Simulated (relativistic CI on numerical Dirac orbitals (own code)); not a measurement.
## Mc83+: computed level list

Computed by Dirac-Coulomb-Breit CI, orbitals from a KLI potential per configuration, model QED (radiative potential, 1s self-energy scaled to tabulated hydrogen-like ionisation energies up to Z = 110 and extrapolated), unscaled Slater integrals (own radial code, finite nucleus).

Configuration list (outside the closed core [Ar] 3d10): 4s2 4p2, 4s2 4p 4d, 4s 4p3, 4s2 4d2, 4s2 4p 4f, 4p4, 4s 4p2 4d, 4s2 4f2, 4s 4p2 4f, 4s2 4d 4f, 4p2 4d2, 4s 4p 4d2, 4p2 4f2, 4p3 4d, 4s 4p 4d 4f, 4p3 4f. Levels of other configurations are missing.

The lowest level is 4s2 4p2 3P_0, with 67 % of that term; Hund's rules for 4s2 4p2 give 3P with J = 0, in agreement.

```tsv
No.	Configuration	Term	J	E (eV)	%	Next component (%)	Landé g	jj configuration (%)
1	4s2 4p2	3P	0	0.00	67	33 1S		4p1/2^2 (100)
2	4s2 4p2	3P	1	1114.54	100		1.486	4p1/2 4p3/2 (100)
3	4s2 4p2	1D	2	1121.49	66	34 3P	1.150	4p1/2 4p3/2 (100)
4	4s 4p3	3P°	2	1332.75	49	24 5S°	1.491	4s 4p3/2 (99)
5	4s 4p3	1P°	1	1358.51	30	28 3D°	1.120	4s 4p3/2 (94)
6	4s2 4p 4d	3F°	2	1420.71	75	20 1D°	0.748	4p1/2 4d3/2 (100)
7	4s2 4p 4d	3D°	1	1458.96	48	31 1P°	0.838	4p1/2 4d3/2 (94)
8	4s2 4p 4d	3P°	2	1634.35	48	35 3D°	1.277	4p1/2 4d5/2 (99)
9	4s2 4p 4d	3F°	3	1637.01	47	31 1F°	1.096	4p1/2 4d5/2 (100)
10	4s 4p2 4d	3D	1	1641.34	48	33 5F	0.473	4s 4p1/2^2 4d3/2 (100)
11	4s 4p2 4d	3D	2	1649.52	30	17 3F	1.096	4s 4p1/2^2 4d3/2 (99)
12	4s 4p2 4d	3D	3	1850.23	39	16 5D	1.322	4s 4p1/2^2 4d5/2 (99)
13	4s 4p2 4d	3D	2	1865.47	26	25 3F	1.040	4s 4p1/2^2 4d5/2 (99)
14	4s2 4p 4f	3G	3	1953.87	73	19 1F	0.809	4p1/2 4f5/2 (100)
15	4s2 4p 4f	3F	2	1967.41	45	32 1D	0.876	4p1/2 4f5/2 (99)
16	4s2 4p 4f	3D	3	2024.76	53	30 3F	1.191	4p1/2 4f7/2 (99)
17	4s2 4p 4f	3G	4	2025.70	42	32 1G	1.069	4p1/2 4f7/2 (100)
18	4s 4p2 4f	3F°	2	2175.86	47	30 5G°	0.647	4s 4p1/2^2 4f5/2 (100)
19	4s 4p2 4f	3F°	3	2179.49	30	16 3G°	1.043	4s 4p1/2^2 4f5/2 (99)
20	4s 4p2 4f	3F°	4	2242.96	40	17 5D°	1.240	4s 4p1/2^2 4f7/2 (100)
21	4s2 4p2	3P	2	2243.23	66	34 1D	1.315	4p3/2^2 (99)
22	4s 4p2 4f	3F°	3	2250.85	26	23 1F°	1.013	4s 4p1/2^2 4f7/2 (99)
23	4s2 4p2	1S	0	2260.05	67	33 3P		4p3/2^2 (99)
24	4s 4p3	3D°	2	2435.83	50	47 5S°	1.543	4s 4p1/2 4p3/2^2 (98)
25	4s 4p3	3D°	3	2454.29	98	1 4s2 4p 4d 3D°	1.313	4s 4p1/2 4p3/2^2 (98)
26	4s 4p3	3P°	0	2463.07	95	5 4s2 4p 4d 3P°		4s 4p1/2 4p3/2^2 (95)
27	4s 4p3	3P°	1	2480.21	36	23 3S°	1.300	4s 4p1/2 4p3/2^2 (95)
28	4s 4p3	1D°	2	2480.71	71	13 3D°	1.085	4s 4p1/2 4p3/2^2 (92)
29	4s 4p3	3S°	1	2484.41	31	29 3P°	1.322	4s 4p1/2 4p3/2^2 (99)
30	4s2 4p 4d	3D°	2	2567.50	49	19 1D°	1.047	4p3/2 4d3/2 (91)
```

Energies count from the lowest computed level; ° marks odd parity. Filled j subshells are mostly left out of the jj labels.

The mean weight of the leading LS term, summed over parents, in these 30 levels is 53 %, and that of the leading jj configuration (from the same eigenvectors) 98 %, so jj coupling describes them better and the LS labels are nominal.

At this charge energies of transitions that change n are usually good to better than 1 %, and those within a shell (Δn = 0) to a few per cent.

LS names give the leading component of a level, which can be under half, so a name can repeat, a term be missing and a line seem to break the LS rules.

The calculation behind this took 1.6 s of wall time on one thread (processor not recorded).
